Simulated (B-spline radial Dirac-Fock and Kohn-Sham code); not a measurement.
**Compton profile of Rn¹³⁺**

System: radon as Rn¹³⁺, configuration [Xe] 4f14 5d5.

Calculated with a radial B-spline solver, using the impulse approximation on configuration-average Dirac-Fock orbitals. pz is in atomic units of momentum; subshell profiles are per electron, for a selection of subshells; open shells are spread over both j values by their weights.

| pz | J total | J 3d5/2 | J 4f5/2 | J 5p3/2 | J 5d5/2 |
| --- | --- | --- | --- | --- | --- |
| 0 | 5.438 | 0.0274 | 0.0537 | 0.189 | 0.158 |
| 0.3 | 5.417 | 0.0274 | 0.0537 | 0.189 | 0.158 |
| 0.4 | 5.400 | 0.0274 | 0.0537 | 0.189 | 0.158 |
| 0.5 | 5.378 | 0.0274 | 0.0537 | 0.188 | 0.158 |
| 0.6 | 5.351 | 0.0274 | 0.0537 | 0.187 | 0.158 |
| 0.8 | 5.281 | 0.0274 | 0.0537 | 0.185 | 0.158 |
| 1 | 5.186 | 0.0274 | 0.0537 | 0.180 | 0.157 |
| 1.2 | 5.067 | 0.0274 | 0.0537 | 0.172 | 0.155 |
| 1.4 | 4.923 | 0.0274 | 0.0537 | 0.161 | 0.152 |
| 1.6 | 4.757 | 0.0274 | 0.0537 | 0.147 | 0.147 |
| 1.8 | 4.572 | 0.0274 | 0.0537 | 0.131 | 0.140 |
| 2 | 4.375 | 0.0274 | 0.0537 | 0.114 | 0.131 |
| 2.5 | 3.866 | 0.0274 | 0.0536 | 0.0725 | 0.101 |
| 3 | 3.410 | 0.0274 | 0.0534 | 0.0409 | 0.0676 |
| 4 | 2.782 | 0.0273 | 0.0519 | 0.0157 | 0.0224 |
| 5 | 2.383 | 0.0272 | 0.0484 | 0.0139 | 0.00833 |
| 7 | 1.693 | 0.0267 | 0.0368 | 0.00820 | 0.00653 |
| 10 | 0.9778 | 0.0244 | 0.0188 | 0.00158 | 0.00250 |
| 15 | 0.4836 | 0.0168 | 0.00469 | 0.00107 | 0.000448 |
| 20 | 0.2735 | 0.00929 | 0.00111 | 0.000322 | 0.000404 |
| 30 | 0.1080 | 0.00212 | 7.68e-05 | 8.71e-05 | 0.000132 |
| 40 | 0.05127 | 0.000463 | 7.81e-06 | 6.69e-05 | 3.03e-05 |
| 60 | 0.01665 | 3.11e-05 | < 1e-6 | 1.63e-05 | 2.00e-06 |
| 100 | 0.003742 | < 1e-6 | < 1e-6 | 1.02e-06 | < 1e-6 |

J(0) = 5.438. The 5p3/2 subshell gives the largest part, 14 %.

Mean momentum ⟨p⟩ by subshell (a.u.): 1s1/2 98.3, 2s1/2 35.0, 2p1/2 45.7, 2p3/2 38.2, 3s1/2 17.5, 3p1/2 20.9, 3p3/2 18.6, 3d3/2 22.4, 3d5/2 21.7, 4s1/2 9.26, 4p1/2 10.4, 4p3/2 9.48, 4d3/2 10.6, 4d5/2 10.3, 4f5/2 11.1, 4f7/2 10.9, 5s1/2 4.52, 5p1/2 4.88, 5p3/2 4.50, 5d3/2 4.66, 5d5/2 4.55.
